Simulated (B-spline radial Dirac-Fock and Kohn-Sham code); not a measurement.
**Electron momentum distribution of Es⁵⁹⁺: Compton profiles**

System: the Es⁵⁹⁺ ion, [Kr] 4d4.

The run's input, task.json:

```json
{"items": [{
  "Z": 99,
  "q": 59,
  "cfg": [[1, 0, 2], [2, 0, 2], [2, 1, 6], [3, 0, 2], [3, 1, 6], [3, 2, 10], [4, 0, 2], [4, 1, 6], [4, 2, 4]],
  "A": 252,
  "rrms": 5.8505,
  "do": ["scatter"],
  "s": [0.0, 0.05, 0.1, 0.15, 0.2, 0.25, 0.3, 0.35, 0.4, 0.45, 0.5, 0.6, 0.7, 0.8, 0.9, 1.0, 1.1, 1.2, 1.4, 1.6, 1.8, 2.0, 2.5, 3.0, 3.5, 4.0, 5.0, 6.0],
  "pz": [0, 0.1, 0.2, 0.3, 0.4, 0.5, 0.6, 0.8, 1.0, 1.2, 1.4, 1.6, 1.8, 2.0, 2.5, 3.0, 4.0, 5.0, 7.0, 10.0, 15.0, 20.0, 30.0, 40.0, 60.0, 100.0],
  "hv_scatter": [1000, 5000, 8047.8, 10000, 17479.3, 20000, 30000, 50000]
}]}
```

Run with: `python xray_run.py task.json out`

Level of theory: the impulse approximation on Dirac-Fock orbitals of the configuration average with a finite nucleus; a B-spline atomic structure program. pz is in atomic units of momentum; subshell profiles are per electron, for a selection of subshells; open shells are spread over both j values by their weights.

```csv
pz,J total,J 3s1/2,J 3p3/2,J 3d5/2,J 4d5/2
0,1.373,0.0512,0.0337,0.0225,0.0454
0.6,1.370,0.0509,0.0337,0.0225,0.0454
0.8,1.367,0.0508,0.0337,0.0225,0.0454
1,1.363,0.0505,0.0337,0.0225,0.0454
1.2,1.359,0.0502,0.0337,0.0225,0.0454
1.4,1.354,0.0499,0.0337,0.0225,0.0454
1.6,1.348,0.0495,0.0337,0.0225,0.0454
1.8,1.341,0.0491,0.0336,0.0225,0.0454
2,1.334,0.0486,0.0336,0.0225,0.0454
2.5,1.311,0.0472,0.0336,0.0225,0.0454
3,1.283,0.0456,0.0335,0.0225,0.0453
4,1.213,0.0417,0.0332,0.0225,0.0448
5,1.127,0.0372,0.0326,0.0224,0.0434
7,0.9324,0.0275,0.0303,0.0223,0.0368
10,0.6808,0.0151,0.0240,0.0215,0.0204
15,0.4415,0.00532,0.0115,0.0176,0.00434
20,0.2933,0.00405,0.00412,0.0120,0.00288
30,0.1328,0.00293,0.00157,0.00385,0.00168
40,0.06779,0.00102,0.00139,0.00106,0.000522
60,0.02329,0.000138,0.000483,9.17e-05,4.59e-05
100,0.005796,9.81e-05,4.22e-05,2.01e-06,< 1e-6
```

J(0) = 1.373. The 4p3/2 subshell gives the largest part, 18 %.

Mean momentum ⟨p⟩ by subshell (a.u.): 1s1/2 129, 2s1/2 45.9, 2p1/2 59.1, 2p3/2 45.1, 3s1/2 22.8, 3p1/2 27.0, 3p3/2 22.9, 3d3/2 27.3, 3d5/2 26.2, 4s1/2 13.7, 4p1/2 15.3, 4p3/2 13.8, 4d3/2 15.7, 4d5/2 15.3.

Values without a named source are computed, but for edge energies of neutral atoms, which are taken from tables.
